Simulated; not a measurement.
`CB(P)C[SiH3]` + H–F → `CB(F)C[SiH3]` + PH₃ at 700 K and 1 bar (cleavage of the B–P bond).

Isolated molecules relaxed with PBE0-D4/def2-TZVP; ΔE leaves out vibrations. CCSD(T)/CBS is the MP2 limit (def2-TZVPP, def2-QZVPP) plus CCSD(T) − MP2 in def2-TZVPP, frozen cores. This one scheme is used for every species. Each species was taken in one conformer, which may not be the lowest.

```
       species  CCSD(T)/CBS energy (Eh)  H − E (kJ/mol)  S (J/(mol·K))
`CB(P)C[SiH3]`               -736.94794           395.0          554.9
           H–F               -100.39570            45.2          198.5
`CB(F)C[SiH3]`               -494.66719           340.7          504.2
           PH₃               -342.72256            91.5          248.3
```

H − E and S are ideal-gas, rigid-rotor, harmonic terms from PBE0-D4/def2-TZVP, for one conformer and one mirror image of each species. 1 Eh = 2625.50 kJ/mol, R = 8.31446 J/(mol·K).

Task: By hand: ΔE, ΔH, ΔS and ΔG.

Result: ΔE = (-494.66719) + (-342.72256) − (-736.94794) − (-100.39570) = -0.04611 Eh = -121.1 kJ/mol. Δ(H − E) = 340.7 + 91.5 − 395.0 − 45.2 = -8.0, so ΔH = -129.1 kJ/mol. ΔS = 504.2 + 248.3 − 554.9 − 198.5 = -0.9 J/(mol·K). ΔG = -129.1 − 700 × (-0.9)/1000 = -128.5 kJ/mol.

Task: By hand: the equilibrium constant, and the temperature at which ΔG would vanish if ΔH and ΔS stayed fixed.

Result: log₁₀ K = −ΔG/(RT ln 10) = 9.6. ΔG = 0 at ΔH/ΔS = 143444 K, far beyond where these terms or the molecules hold.

The number of gas molecules stays the same, so ΔS is small and ΔH decides. A doubt of 5 kJ/mol in ΔE shifts log₁₀ K by 0.4 here. Other conformers and mirror images would add mixing entropy, several J/(mol·K) or more a flexible species. Modes under 60 cm⁻¹, often nearly free rotors, make the harmonic entropy too high. These are equilibria of isolated gas molecules and say nothing of rates. Largest T1 diagnostic: 0.013 (customary marks: 0.02 for closed shells, 0.045 for open ones).

Wall times of runs on species here (2 to 15 atoms): PBE0-D4/def2-TZVPP single point (4 runs), 0.15 to 5 s each on 2 to 4 threads; CCSD(T)/def2-QZVPP single point (2 runs), 0.75 to 10 s each on 2 threads; CCSD(T)/def2-TZVPP single point (4 runs), 0.25 s to 19 min each on 2 to 4 threads; PBE0-D4/def2-TZVP relaxation (4 runs), 0.76 to 55 s each on 2 to 4 threads; MP2/def2-QZVPP single point (2 runs), 15 to 43 s each on 4 threads; PBE0-D4/def2-TZVP vibrational analysis (4 runs), 1.2 s to 4.5 min each on 2 to 4 threads. They ran on Arm Neoverse V2 or Intel Xeon 6975P-C (where recorded). Some hosts were shared, and the program was a development build.
